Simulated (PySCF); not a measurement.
H6InP (SMILES P.[InH3]), singlet, geometry from GFN2-xTB (such geometries of metal compounds can be far from the true shape) (all electrons, no relativity), with bond 8-5 at 1.4 times its length; CASSCF(2,3)/STO-3G in PySCF.

PySCF was given this input:
```python
from pyscf import gto, scf, mcscf
import numpy

mol = gto.M(
    atom='''
In   -0.578152   -0.251405    0.354555
H     0.168128   -0.931587    1.711810
H    -1.496475    1.159457    0.518282
H    -0.831184   -1.234964   -1.013621
P     1.613338    0.731673   -0.942109
H     2.369426   -0.350326   -1.356775
H     2.682115    1.607749   -0.877873
H     1.086958    1.238102   -2.735919
''',
    basis='sto-3g',
    charge=0,
    spin=0,
    verbose=4,
)

mf = scf.RHF(mol)
mf.kernel()
mc = mcscf.CASSCF(mf, 3, 2)
mc.fix_spin_(ss=0.0)
mc.conv_tol = 1e-5
mc.kernel()
occ = numpy.linalg.eigvalsh(mc.fcisolver.make_rdm1(mc.ci, mc.ncas, mc.nelecas))[::-1]
ss = mc.fcisolver.spin_square(mc.ci, mc.ncas, mc.nelecas)[0]
print('natural occupations', occ.round(4), ' <S^2>', round(ss, 4))
```

Output, abridged:

```
PySCF version 2.14.0

[INPUT] verbose = 4
[INPUT] num. atoms = 8
[INPUT] num. electrons = 70
[INPUT] charge = 0
[INPUT] spin (= nelec alpha-beta = 2S) = 0
[INPUT] symmetry False subgroup None
[INPUT] Mole.unit = angstrom
[INPUT] Symbol           X                Y                Z      unit          X                Y                Z       unit  Magmom
[INPUT]  1 In    -0.578152000000  -0.251405000000   0.354555000000 AA   -1.092548938370  -0.475086596346   0.670011846095 Bohr   0.0
[INPUT]  2 H      0.168128000000  -0.931587000000   1.711810000000 AA    0.317715873871  -1.760444291205   3.234852077292 Bohr   0.0
[INPUT]  3 H     -1.496475000000   1.159457000000   0.518282000000 AA   -2.827927902259   2.191056183210   0.979411035292 Bohr   0.0
[INPUT]  4 H     -0.831184000000  -1.234964000000  -1.013621000000 AA   -1.570710119120  -2.333743733697  -1.915466084108 Bohr   0.0
[INPUT]  5 P      1.613338000000   0.731673000000  -0.942109000000 AA    3.048766966354   1.382661582739  -1.780327989488 Bohr   0.0
[INPUT]  6 H      2.369426000000  -0.350326000000  -1.356775000000 AA    4.477566212424  -0.662020194314  -2.563933162657 Bohr   0.0
[INPUT]  7 H      2.682115000000   1.607749000000  -0.877873000000 AA    5.068462784588   3.038205287043  -1.658939542150 Bohr   0.0
[INPUT]  8 H      1.086958000000   1.238102000000  -2.735919000000 AA    2.054052928905   2.339673694276  -5.170137608994 Bohr   0.0

nuclear repulsion = 234.416670537925
number of shells = 22
number of NR pGTOs = 126
number of NR cGTOs = 42
basis = sto-3g
ecp = {}

******** <class 'pyscf.scf.hf.RHF'> ********
method = RHF
initial guess = minao
damping factor = 0
level_shift factor = 0
DIIS = <class 'pyscf.scf.diis.CDIIS'>
diis_start_cycle = 1
diis_space = 8
diis_damp = 0
SCF conv_tol = 1e-09
SCF conv_tol_grad = None
SCF max_cycles = 50
direct_scf = True
direct_scf_tol = 1e-13
Set gradient conv threshold to 3.16228e-05
Initial guess from minao.
init E= -6007.03823791931
  HOMO = -0.47033751503384  LUMO = -0.141448530426552  gap/eV = 8.94953
cycle= 1 E= -6023.04024608847  delta_E=  -16  |g|= 0.445  |ddm|=  2.9
  HOMO = -0.214114420348125  LUMO = 0.167228874637002  gap/eV = 10.37688
cycle= 2 E= -6023.1492433237  delta_E= -0.109  |g|= 0.0655  |ddm|= 0.99
  HOMO = -0.279811326332556  LUMO = 0.202283401970218  gap/eV = 13.11847
cycle= 3 E= -6023.15260295692  delta_E= -0.00336  |g|= 0.0158  |ddm|= 0.177
  HOMO = -0.284229627257597  LUMO = 0.208478112194538  gap/eV = 13.40726
cycle= 4 E= -6023.15282118811  delta_E= -0.000218  |g|= 0.00123  |ddm|= 0.0566
  HOMO = -0.284291247855323  LUMO = 0.208698268151433  gap/eV = 13.41493
cycle= 5 E= -6023.15282284913  delta_E= -1.66e-06  |g|= 0.000338  |ddm|= 0.00424
  HOMO = -0.284299163553997  LUMO = 0.208742407239759  gap/eV = 13.41634
cycle= 6 E= -6023.15282298386  delta_E= -1.35e-07  |g|= 7.78e-05  |ddm|= 0.0013
  HOMO = -0.284301978326551  LUMO = 0.208732221682286  gap/eV = 13.41614
cycle= 7 E= -6023.15282298992  delta_E= -6.06e-09  |g|= 1.95e-05  |ddm|= 0.000266
  HOMO = -0.284300628351881  LUMO = 0.208732782334583  gap/eV = 13.41612
cycle= 8 E= -6023.15282299032  delta_E= -4.02e-10  |g|= 2.59e-06  |ddm|= 7.49e-05
  HOMO = -0.284300664317487  LUMO = 0.208732709239696  gap/eV = 13.41612
Extra cycle  E= -6023.15282299033  delta_E= -5.46e-12  |g|= 1.02e-06  |ddm|= 6.81e-06
converged SCF energy = -6023.15282299033

******** <class 'pyscf.mcscf.mc1step.CASSCF'> ********
CAS (1e+1e, 3o), ncore = 34, nvir = 5
max_cycle_macro = 50
max_cycle_micro = 4
conv_tol = 1e-05
conv_tol_grad = None
orbital rotation max_stepsize = 0.02
orbital rotation threshold for CI restart = 0.01
augmented hessian ah_max_cycle = 30
augmented hessian ah_conv_tol = 1e-12
augmented hessian ah_linear dependence = 1e-14
augmented hessian ah_level shift = 1e-08
augmented hessian ah_start_tol = 2.5
augmented hessian ah_start_cycle = 3
augmented hessian ah_grad_trust_region = 3
kf_trust_region = 3
kf_interval = 4
ci_response_space = 4
ci_grad_trust_region = 3
with_dep4 0
natorb = False
canonicalization = True
sorting_mo_energy = False
ao2mo_level = 2
internal_rotation = False
******** <class 'pyscf.fci.addons.SpinPenaltyFCISolver'> ********
max. cycles = 50
conv_tol = 1e-08
davidson only = True
linear dependence = 1e-12
level shift = 0.001
max iter space = 12
nroots = 1
pspace_size = 400
spin = None
CASCI E = -6023.15290786076  S^2 = 0.0000000
Set conv_tol_grad to 0.00316228
macro iter   1 (  1 JK    1 micro), CASSCF E = -6023.15290786076  dE =  0.00000000e+00  S^2 = 0.0000000
               |grad[o]|=0.000236  |grad[c]|=2.86e-07  |ddm|=8.88e-16  |maxRot[o]|=    0
1-step CASSCF converged in   1 macro (  1 JK   1 micro) steps
CASSCF canonicalization
Density matrix diagonal elements [1.99980625e+00 6.68178926e-06 1.87068146e-04]
CASSCF energy = -6023.15290786076
CASCI E = -6023.15290786076  E(CI) = -0.961198281535872  S^2 = 0.0000000
natural occupations [1.9998e+00 2.0000e-04 0.0000e+00]  <S^2> 0.0
```
